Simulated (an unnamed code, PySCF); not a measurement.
Reaction 2 R1 → P1, each structure at its B3LYP-D3(BJ)/def2-TZVP stationary point, reached from a drawn start (curvature not checked).
R1, Cl2Zn (SMILES [Cl][Zn][Cl]) (charge 0, multiplicity 1, Z-matrix in Å and degrees):
```
Zn
Cl 1 2.0984
Cl 1 2.0984 2 179.98
```
P1: Cl4Zn2 (SMILES [Cl][Zn]1<-[Cl][Zn]([Cl])<-[Cl]1), charge 0, multiplicity 1.

P less R. No zero-point or thermal terms; no spin–orbit coupling. One arrangement of each flexible species, with no search for the lowest.

Cores are frozen in the correlated methods. CBS: X⁻³ extrapolation of the correlation energy, Hartree–Fock from the larger set.

The values were computed with the unnamed code (Gaussian basis) for Hartree–Fock, density functionals and correlated methods; PySCF for the D3/D4 terms. All values are computed, each at the level named.

**Question.** Estimate the reaction energy that MP2/CBS(def2-TZVPP, def2-QZVPP) returns for this input.

**Answer.** -1.04 eV

**Question.** What reaction energy does CAM-B3LYP-D3(BJ)/def2-TZVPP give?

**Answer.** -1.00 eV

**Question.** Estimate the reaction energy that CCSD(T)/def2-SVP returns for this input.

**Answer.** -1.40 eV

The unnamed code is a program for electronic structure.
